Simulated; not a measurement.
## One molecule, several partners

NH₃ beside different partners, each pair relaxed from a docking trial to one local arrangement, named by its closest contact against the van der Waals radii; a more strongly bound one may exist. Pairs that react, share a proton or have a doubtful reference are left out. Counterpoise interaction energies from the frozen fragments; negative means bound. Gas-phase electronic energies, without zero-point energy, by CCSD(T) at an estimated basis limit (MP2 extrapolated from triple and quadruple zeta, plus CCSD(T) − MP2 in triple zeta); the program, def2-TZVPPD and QZVPPD, frozen cores, on PBE0-D4/def2-TZVP structures. Extrapolation: Hartree–Fock as exp(−7.88 √X), correlation as X^−2.97.

```csv
partner,"closest contact, atom of NH₃ first (Å)",Hartree–Fock limit (kcal/mol),interaction energy (kcal/mol)
SiNH₅ (SMILES [SiH3]N),N···H 2.11,-2.16,?
CH₆Si (SMILES C[SiH3]),N···Si 3.39,-0.18,-2.41
GeH₄,N···Ge 3.25,-0.17,-1.77
CH₂O (SMILES C=O),H···O 2.29,-2.06,-3.75
CH₄S (SMILES CS),N···H 2.55,-0.68,-2.88
C₂H₄O (SMILES CC=O),H···O 2.22,-1.80,-3.92
```

Task: What is the interaction energy with SiNH₅ (SMILES [SiH3]N)? (Judge from chemistry; the value comes from the calculation.)

Result: The calculation gives: -4.58 kcal/mol. It counts from the two fragments frozen as in the pair.

T1 diagnostic: at most 0.016. The filled d shells of Ge are correlated in sets not built for that, so values that involve them are less sure.

For scale, one of the runs: CCSD(T)/def2-TZVPPD, 275 basis functions, launched by `dft run in.yaml --threads 4 --pin off --events-out ev --progress --plain --max-ram 9574MiB`. The run took 31 s on 4 CPU threads of an AMD EPYC 9R45 (shared host), with 7.3 GiB of host memory at its peak.
